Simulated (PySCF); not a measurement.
## Identify the compound

The spectra below were simulated for a compound CH12OSi4.

1H NMR (400 MHz, computed): δ 5.85 (m, 1H), 3.67 (d, 3H), 3.66 (d, 3H), 2.99 (m, 1H), 0.79 (br s, 1H), 0.37 (d, 3H).

13C{1H} NMR (computed): δ 4.9.

Method: GFN2-xTB structure, NMR shieldings at PBE0/pcSseg-1/GIAO, in PySCF 2.14 (one conformer, non-relativistic, gas phase, fast rotation and ring inversion assumed for equivalent nuclei).

References, each an isolated molecule treated in the same way: 1H (σref 31.72) and 13C (σref 186.93) against TMS.

Task: Deduce the structure.

Result: 
- The formula gives 0 degrees of unsaturation.
- Carbon types of the structure: 1 × CH3, leaving 9 H on heteroatoms.
- δC 4.9: methyl carbon bonded to Si; an electropositive neighbour leaves it electron-rich and shielded.
- δH 5.85: hydrogen on a silicon bonded to C, O, Si.
- δH 3.67, 3.66: hydrogen on a silicon bonded to Si.
- δH 2.99: hydrogen on a silicon bonded to 3 Si.
- δH 0.79: hydrogen on an oxygen bonded to Si; exchangeable, gas-phase position.
- δH 0.37: hydrogen on a methyl carbon bonded to Si; an electropositive neighbour shields it, as in TMS itself.

Structure: `C[Si@H](O)[SiH]([SiH3])[SiH3]`.

This is the structure that produced the data.

The OH or NH signal is concentration- and solvent-dependent in practice; the value given is the gas-phase one. Shifts are as computed. Against solution values, carbons near 30 ppm lie about +3 ppm off and those near 130 ppm about +5 ppm. Of 1309 compounds with measured shifts, 239 miss one by over three times the rms of a fit or turn the order of signals round; such compounds aren't used in these exercises. No couplings were computed; multiplicities are counted from neighbouring protons, with m where these are inequivalent, close in shift, in a saturated or five-membered ring or joined by F or P, and br s for small geminal =CH2 splittings.

Time and hardware: the PBE0/pcSseg-1 NMR shielding run behind this (18 atoms in its input) took 43 s (wall time) on one thread of Arm Neoverse V1, with a peak memory of 0.86 GiB. The host was shared with other jobs, which can slow a run.
